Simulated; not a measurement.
Values are calculated unless marked as measured or tabulated.
All-electron atom: Rh+ in [Kr] 4d8.

Code: a radial shooting solver on a logarithmic mesh with Libxc functionals. Model: Dirac Kohn-Sham, PBE, spin-unpolarised, spherical densities, finite nucleus; open shells fill j = l - 1/2 first; Fermi nuclear charge, rms radius 4.4945 fm.

Energy parts (hartree):
part                        energy
total                  -4784.67867
kinetic                 4988.03787
electron-nucleus      -11571.33186
Hartree                 1937.25987
exchange-correlation    -138.64455

Orbitals (lengths in bohr, moments of r in powers of bohr; <r^-3> diverges for s and p1/2):
| orbital | occ. | eigenvalue (hartree) | <r^4> | <r> | <r^-3> |
|---|---|---|---|---|---|
| 1s1/2 | 2 | -846.4467 | 5.367e-06 | 0.03263 | - |
| 2s1/2 | 2 | -122.9200 | 0.0009678 | 0.1416 | - |
| 2p1/2 | 2 | -113.8294 | 0.0006351 | 0.1203 | - |
| 2p3/2 | 4 | -108.5147 | 0.0007234 | 0.1252 | 3021 |
| 3s1/2 | 2 | -22.19364 | 0.04694 | 0.3904 | - |
| 3p1/2 | 2 | -18.63530 | 0.04726 | 0.3831 | - |
| 3p3/2 | 4 | -17.72106 | 0.05251 | 0.3938 | 527.7 |
| 3d3/2 | 4 | -11.42157 | 0.05000 | 0.3684 | 79.61 |
| 3d5/2 | 6 | -11.24129 | 0.05172 | 0.3718 | 75.34 |
| 4s1/2 | 2 | -3.31037 | 1.805 | 0.9812 | - |
| 4p1/2 | 2 | -2.23216 | 2.664 | 1.062 | - |
| 4p3/2 | 4 | -2.08941 | 3.003 | 1.093 | 82.34 |
| 4d3/2 | 4 | -0.50681 | 17.52 | 1.534 | 6.730 |
| 4d5/2 | 4 | -0.49207 | 18.67 | 1.556 | 6.274 |
| 5s1/2 | 0 | -0.39577 | 160.1 | 2.976 | - |
| 5p1/2 | 0 | -0.23312 | 438.7 | 3.790 | - |
| 5p3/2 | 0 | -0.22479 | 486.4 | 3.895 | 4.817 |

The highest occupied level is 4d5/2 at -13.390 eV. The density falls to 0.001 e/bohr^3 at r = 3.75 bohr. For comparison, the ionisation energy in NIST's Atomic Spectra Database is 18.080 eV (semi-empirical). In exact Kohn-Sham theory the highest level is minus the ionisation energy, but local and semilocal functionals leave it too shallow, through self-interaction and a potential that decays too fast; potentials with the right tail come closer. The electron density at the nucleus is 1.21e+05 e/bohr^3. Summed over all electrons, <r^2> = 36.88 bohr^2, which gives a Langevin (diamagnetic) susceptibility term of -29.2 x 10^-6 cm^3/mol.

Beside tabulated values, note that spin-unpolarised runs miss the spin-polarisation part of the exchange energy of open shells.

Cost: the run behind this took 0.14 s of wall time on one thread (processor not recorded).
